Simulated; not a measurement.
All-electron atom: Es II in [Rn] 5f11 7p1 (not the ground configuration). Calculated with a radial shooting solver on a logarithmic mesh with Libxc functionals: Dirac Kohn-Sham, BLYP, spin-unpolarised, spherical densities, finite nucleus; open shells are shared between the two j in proportion to 2j + 1; Fermi nuclear charge, rms radius 5.85 fm (estimated from 0.836 A^(1/3) + 0.57 fm).

X-ray form factor f0, the Fourier transform of the density (f0(0) = 98):

sin(theta)/lambda (1/angstrom),f0 (electrons)
0.05,96.637
0.1,93.381
0.15,89.229
0.2,84.571
0.25,79.728
0.3,75.008
0.4,66.595
0.5,59.717
0.6,54.081
0.8,45.333
1,38.814
1.25,32.567
1.5,27.542
2,20.036

The run behind this took 0.2 s of wall time on one thread (processor not recorded).
